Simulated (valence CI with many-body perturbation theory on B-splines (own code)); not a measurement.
# E1 transitions of Ac⁵⁶⁺

Calculated by valence CI with perturbative core correlation (CI+MBPT): five valence electrons over a frozen Dirac-Fock core [Ar] 3d10, a basis of 11 s, 11 p, 10 d, 8 f, 5 g, 2 h functions for each j, with the one-electron correlation potential Σ1, the two-electron term Σ2, the three-electron term Σ3, Breit, model QED; selected CI, second order for the rest, scaled by the run's own slope (own B-spline code, finite nucleus).

No measured spectrum was set against this ion. As an estimate, large intervals hold to a few tenths of a per cent, small ones and those within an open d or f shell to about a per cent. Among the levels kept, up to 2100 cm⁻¹ of a level comes from second order outside the variational space, and about a tenth of that is noise between levels of different J, which matters for small intervals.

Lines 1 to 50 of 585 in falling wavelength, among levels below 71.315 Ry, chosen from the strongest by gf and those to the six lowest levels. Wavelengths and rates use the calculated energies. Electric multipoles are in the length gauge, E1 and E2 with the static RPA response of the core. Weak lines are less certain than strong ones. Lines between different terms over intervals too small for the method are left out, as are lines whose strength nearly cancels. Where a level lies close to another of its J and parity, the split of strength between their lines is uncertain. The highest levels of a list are the least certain.

Levels are named by their leading jj configuration (3d3/2^4 stands for four electrons in 3d with j = 3/2), which in mixed levels can hold well under half, so a name can repeat and another be missing. Letters in brackets count levels of one name in rising energy.

```csv
λ vac (nm),Upper,Lower,A (s⁻¹),log gf,Branch %
10.98,(4s 4p1/2^2 4d3/2^2) J=5/2,(4s^2 4p1/2 4d3/2^2) J=3/2,1.28e+10,-0.86,8.6
10.65,(4s 4p1/2 4p3/2^2 4d3/2) J=7/2 [a],(4s^2 4p3/2^2 4d3/2) J=5/2,8.40e+09,-0.94,0.7
10.45,(4s 4p1/2^2 4p3/2 4d3/2) J=7/2,(4s^2 4p1/2 4p3/2 4d3/2) J=5/2 [b],1.32e+10,-0.76,15.8
10.22,(4s 4p1/2^2 4d3/2 4d5/2) J=9/2,(4s^2 4p1/2 4d3/2 4d5/2) J=7/2 [b],1.26e+10,-0.70,4.9
9.928,(4s 4p1/2 4p3/2^2 4d3/2) J=9/2,(4s^2 4p3/2^2 4d3/2) J=7/2,1.89e+10,-0.55,1.7
9.747,(4s 4p1/2^2 4p3/2 4f5/2) J=7/2 [a],(4s^2 4p1/2 4p3/2 4f5/2) J=5/2 [c],9.65e+09,-0.96,1.0
9.719,(4s 4p1/2^2 4d3/2 4d5/2) J=7/2 [b],(4s^2 4p1/2 4d3/2 4d5/2) J=7/2 [b],8.59e+09,-1.01,1.8
9.685,(4s 4p1/2^2 4d3/2^2) J=1/2,(4s^2 4p1/2 4d3/2^2) J=1/2,3.91e+10,-0.96,22.8
9.615,(4s 4p1/2^2 4p3/2 4d5/2) J=9/2,(4s^2 4p1/2 4p3/2 4d5/2) J=9/2,1.50e+10,-0.68,34.2
9.535,(4s 4p1/2^2 4p3/2 4d5/2) J=7/2 [a],(4s^2 4p1/2 4p3/2 4d5/2) J=7/2 [b],9.50e+09,-0.98,1.2
9.487,(4s 4p1/2^2 4p3/2 4f7/2) J=11/2,(4s^2 4p1/2 4p3/2 4f7/2) J=11/2,1.68e+10,-0.56,4.1
9.466,(4s 4p1/2 4p3/2^2 4d3/2) J=5/2 [c],(4s^2 4p3/2^2 4d3/2) J=3/2 [b],1.54e+10,-0.91,0.4
9.434,(4s 4p1/2^2 4p3/2 4d5/2) J=7/2 [a],(4s^2 4p1/2 4p3/2 4d5/2) J=5/2 [b],1.36e+10,-0.84,1.8
9.320,(4s 4p1/2^2 4p3/2^2) J=5/2,(4s^2 4p1/2 4p3/2^2) J=5/2,1.70e+10,-0.88,3.1
9.280,(4s 4p1/2^2 4p3/2 4f5/2) J=9/2,(4s^2 4p1/2 4p3/2 4f7/2) J=7/2 [a],1.93e+10,-0.60,2.0
9.245,(4s 4p1/2 4p3/2^2 4d5/2) J=11/2,(4s^2 4p3/2^2 4d5/2) J=9/2,2.56e+10,-0.40,4.4
9.244,(4s 4p1/2^2 4p3/2 4f7/2) J=9/2 [a],(4s^2 4p1/2 4p3/2 4f7/2) J=9/2 [b],1.49e+10,-0.72,2.6
9.228,(4s 4p1/2^2 4d5/2^2) J=9/2,(4s^2 4p1/2 4d5/2^2) J=7/2,2.95e+10,-0.42,1.9
9.228,(4s 4p1/2^2 4p3/2 4f7/2) J=9/2 [a],(4s^2 4p1/2 4p3/2 4f5/2) J=7/2 [b],2.38e+10,-0.52,4.1
9.227,(4s 4p1/2^2 4d5/2^2) J=9/2,(4s^2 4p1/2 4d5/2^2) J=9/2,1.83e+10,-0.63,1.2
9.191,(4s 4p1/2^2 4d3/2^2) J=3/2,(4s^2 4p1/2 4d3/2^2) J=5/2,3.52e+10,-0.75,25.2
9.157,(4s 4p1/2^2 4p3/2 4f5/2) J=9/2,(4s^2 4p1/2 4p3/2 4f5/2) J=9/2,1.90e+10,-0.62,2.0
9.151,(4s 4p1/2^2 4p3/2 4f7/2) J=7/2 [a],(4s^2 4p1/2 4p3/2 4f7/2) J=5/2 [a],1.45e+10,-0.84,2.7
9.114,(4s 4p1/2^2 4d3/2 4d5/2) J=7/2 [a],(4s^2 4p1/2 4d3/2 4d5/2) J=5/2,1.26e+10,-0.90,3.0
9.113,(4s 4p1/2^2 4p3/2 4f7/2) J=11/2,(4s^2 4p1/2 4p3/2 4f7/2) J=9/2 [a],2.90e+10,-0.36,7.0
9.067,(4s 4p1/2 4p3/2^2 4d5/2) J=9/2 [b],(4s^2 4p3/2^2 4d5/2) J=7/2,2.64e+10,-0.49,3.3
9.054,(4s 4p1/2^2 4p3/2 4d5/2) J=9/2,(4s^2 4p1/2 4p3/2 4d5/2) J=7/2 [a],2.89e+10,-0.45,65.6
9.038,(4s 4p1/2 4p3/2^2 4d5/2) J=7/2 [e],(4s^2 4p3/2^2 4d5/2) J=5/2 [b],2.73e+10,-0.57,0.8
9.031,(4s 4p1/2 4p3/2^2 4d3/2) J=7/2 [b],(4s^2 4p3/2^2 4d3/2) J=5/2,1.02e+10,-1.00,0.2
8.992,(4s 4p1/2^2 4p3/2 4d3/2) J=7/2,(4s^2 4p1/2 4p3/2 4d3/2) J=7/2,2.13e+10,-0.69,25.4
8.983,(4s 4p1/2^2 4p3/2 4d5/2) J=5/2 [a],(4s^2 4p1/2 4p3/2 4d5/2) J=5/2 [a],2.20e+10,-0.80,2.8
8.971,(4s 4p1/2^2 4p3/2 4d3/2) J=5/2 [a],(4s^2 4p1/2 4p3/2 4d3/2) J=5/2 [a],2.11e+10,-0.82,26.1
8.965,(4s 4p1/2^2 4d3/2 4d5/2) J=7/2 [a],(4s^2 4p1/2 4d3/2 4d5/2) J=7/2 [a],2.23e+10,-0.67,5.2
8.950,(4s 4p1/2^2 4d3/2 4d5/2) J=5/2 [a],(4s^2 4p1/2 4d3/2 4d5/2) J=5/2,1.95e+10,-0.85,3.8
8.945,(4s 4p1/2^2 4d5/2^2) J=5/2,(4s^2 4p1/2 4d5/2^2) J=5/2,2.46e+10,-0.75,1.6
8.941,(4s 4p1/2^2 4d5/2^2) J=5/2,(4s^2 4p1/2 4d5/2^2) J=3/2,2.95e+10,-0.67,1.9
8.941,(4s 4p1/2^2 4p3/2 4f5/2) J=7/2 [a],(4s^2 4p1/2 4p3/2 4f5/2) J=7/2 [a],1.86e+10,-0.75,2.0
8.923,(4s 4p1/2^2 4p3/2 4f7/2) J=3/2,(4s^2 4p1/2 4p3/2 4f7/2) J=5/2 [b],3.50e+10,-0.78,6.9
8.883,(4s 4p1/2^2 4p3/2 4f5/2) J=5/2 [a],(4s^2 4p1/2 4p3/2 4f5/2) J=7/2 [a],1.39e+10,-1.01,1.5
8.879,(4s 4p1/2^2 4p3/2 4f5/2) J=7/2 [a],(4s^2 4p1/2 4p3/2 4f5/2) J=5/2 [a],1.42e+10,-0.87,1.5
8.859,(4p1/2^2 4p3/2^3) J=3/2,(4s 4p1/2 4p3/2^3) J=3/2 [b],2.39e+10,-0.95,0.7
8.857,(4s 4p1/2^2 4p3/2^2) J=5/2,(4s^2 4p1/2 4p3/2^2) J=3/2,2.45e+10,-0.76,4.4
8.834,(4s 4p1/2^2 4d3/2 4d5/2) J=9/2,(4s^2 4p1/2 4d3/2 4d5/2) J=9/2,2.39e+10,-0.55,9.3
8.832,(4s 4p1/2^2 4p3/2 4d5/2) J=7/2 [b],(4s^2 4p1/2 4p3/2 4d5/2) J=5/2 [b],1.28e+10,-0.92,0.6
8.821,(4s 4p1/2^2 4d5/2^2) J=1/2,(4s^2 4p1/2 4d5/2^2) J=1/2,5.94e+10,-0.86,4.7
8.818,(4s 4p1/2^2 4p3/2 4d5/2) J=5/2 [a],(4s^2 4p1/2 4p3/2 4d5/2) J=3/2 [a],2.83e+10,-0.70,3.6
8.807,(4s 4p1/2^2 4d3/2 4d5/2) J=5/2 [a],(4s^2 4p1/2 4d3/2 4d5/2) J=7/2 [a],1.63e+10,-0.95,3.1
8.804,(4s 4p1/2 4p3/2^3) J=5/2,(4s^2 4p3/2^3) J=3/2,2.80e+10,-0.71,1.5
8.777,(4s 4p1/2^2 4p3/2 4f7/2) J=5/2 [a],(4s^2 4p1/2 4p3/2 4f7/2) J=7/2 [b],2.29e+10,-0.80,2.6
8.754,(4s 4p1/2^2 4p3/2 4d5/2) J=1/2,(4s^2 4p1/2 4p3/2 4d5/2) J=3/2 [b],4.54e+10,-0.98,5.7
```

Timing: the calculation behind this took 9.5 min on one thread of Arm Neoverse N1. The host was shared, so the time is rough.
